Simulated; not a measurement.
Consider the formal exchange of groups at a B–O bond: `C=COBO` + `CC(C)S` → `CC(S)BO` + `C=COC`.

Isolated molecules relaxed with PBE0-D4/def2-TZVP; ΔE leaves out vibrations. CBS: MP2 limit from def2 TZ/QZ plus the TZ coupled-cluster correction, frozen cores. Functionals use def2-TZVPP. B3LYP here is the variant with VWN-RPA as its local correlation; programs differ in this. One conformer a species, not always the lowest.

`C=COBO`:

```xyz
10

C     0.720    1.561   -0.349
C    -0.238    0.835   -0.904
O    -0.905   -0.185   -0.307
B    -0.305   -1.136    0.463
O    -1.135   -1.982    1.117
H     1.175    2.362   -0.914
H     1.064    1.386    0.663
H    -0.605    1.029   -1.907
H     0.889   -1.218    0.528
H    -0.661   -2.653    1.611
```

`CC(C)S`:

Cartesian coordinates in Å:
```
C -0.880 0.995 -0.075
C 0.376 0.238 0.316
C 0.143 -1.259 0.405
S 1.780 0.643 -0.773
H -0.700 2.070 -0.112
H -1.229 0.676 -1.061
H -1.683 0.799 0.643
H 0.725 0.603 1.288
H -0.648 -1.480 1.128
H -0.171 -1.657 -0.564
H 1.049 -1.785 0.708
H 1.237 0.157 -1.903
```

`CC(S)BO`:

Z-matrix (Å, degrees):
```
C
C 1 1.518
H 1 1.093 2 110.2
H 1 1.092 2 111.8 3 119.9
H 1 1.095 2 111.8 3 -120.4
S 2 1.840 1 107.8 3 178.0
B 2 1.575 1 116.9 3 66.0
H 2 1.092 1 110.1 3 -64.8
H 6 1.343 2 97.3 1 179.2
O 7 1.352 2 123.5 1 12.9
H 7 1.200 2 120.2 1 -168.7
H 10 0.962 7 113.7 2 -2.0
```

`C=COC`:

```xyz
10

C     0.290   -1.186   -0.775
C     0.883   -0.004   -0.640
O     0.503    1.031    0.129
C    -0.669    0.849    0.888
H    -0.616   -1.464   -0.254
H     0.731   -1.914   -1.441
H     1.792    0.245   -1.177
H    -0.827    1.772    1.442
H    -1.531    0.657    0.240
H    -0.557    0.014    1.588
```

```csv
level,ΔE (kcal/mol)
ωB97X-V,38.0
B2PLYP,38.9
r2SCAN,37.6
PBE0,37.5
B3LYP,38.4
HF/def2-QZVPP,41.9
HF/CBS(def2),41.9
MP2/CBS(def2),40.0
```

Task: What does CCSD(T)/CBS give? (Estimate.)

Result: the program gave: +39.2 kcal/mol. The listed levels differ from it by -1.2, -0.3, -1.6, -1.7, -0.8, 2.7, 2.7, 0.8 kcal/mol.

Largest T1 diagnostic among the species: 0.013.

From PBE to PBE0 (25 % exact exchange), in def2-TZVPP and without D4, ΔE moves by +1.6 kcal/mol. In def2-TZVPP, CCSD(T) changes the Hartree–Fock value by −3.0 kcal/mol (the triples alone add −0.7 kcal/mol) and MP2 changes it by −2.1 kcal/mol.

CCSD(T)/CBS has its own doubt, a few kJ/mol and more with outer-core shells, so smaller differences from it don't rank the levels.

Wall-clock times of runs on species here (10 to 12 atoms): PBE0-D4/def2-TZVPP single point (4 runs), 1.8 to 3.2 s each; wB97X-V/def2-TZVPP single point (4 runs), 4.1 to 9.5 s each; MP2/def2-QZVPP single point (4 runs), 14 to 31 s each; PBE0-D4/def2-TZVP relaxation (4 runs), 10 to 35 s each; PBE0-D4/def2-TZVP vibrational analysis (3 runs), 93 s to 2.6 min each; CCSD(T)/def2-TZVPP single point (4 runs), 59 s to 3.2 min each. They ran on 2 to 4 threads of Arm Neoverse V1 or Arm Neoverse V2 (where recorded). Some hosts were shared, and the program was a development build.
